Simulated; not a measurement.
Reactions of C₃H₆Se, SMILES `CC(C)=[Se]`.

Gas-phase electronic energies from the program, PBE0-D4/def2-TZVP geometries. CCSD(T)/CBS adds triple-zeta CCSD(T) − MP2 to the extrapolated MP2 energy (def2 sets, frozen cores). DFT in def2-TZVPP. Elements past krypton have def2 core potentials. For Ge, Se, Sn outer-core shells are correlated without core-valence functions, which leaves a few kJ/mol of doubt a bond. Scalar relativity is left out up to krypton. Each species was taken in one conformer, which may not be the lowest.

| reaction | CCSD(T)/CBS(def2) (eV) |
| --- | --- |
| `CC(C)=[Se]` + `[OH][Ge][SH]` → `C[S][Ge][OH]` + `CC=[Se]` | ? |
| `CC(C)=[Se]` + `[CH3][SnH2][CH3]` → `[CH3][SnH]([CH3])[CH3]` + `CC=[Se]` | -0.10 |
| `CC(C)=[Se]` + `N[SiH](N)F` → `CN[SiH](N)F` + `CC=[Se]` | 0.65 |
| `CC(C)=[Se]` + `C[O][SnH2][NH2]` → `C[NH][SnH2][O]C` + `CC=[Se]` | 0.67 |

(1) Fill in the missing values. (Best estimate.)

Largest T1 diagnostic: 0.016, for `CC(C)=[Se]`.

Answers

(1) The program gave: `CC(C)=[Se]` + `[OH][Ge][SH]` → `C[S][Ge][OH]` + `CC=[Se]`: +0.35 eV.

Wall-clock times of runs on species here: PBE0-D4/def2-TZVP vibrational analysis (7 runs), 52 s to 5 min each. They ran on 2 to 4 threads of various AMD EPYC, Arm Neoverse and Intel Xeon processors (where recorded). Some shared hosts; development build.
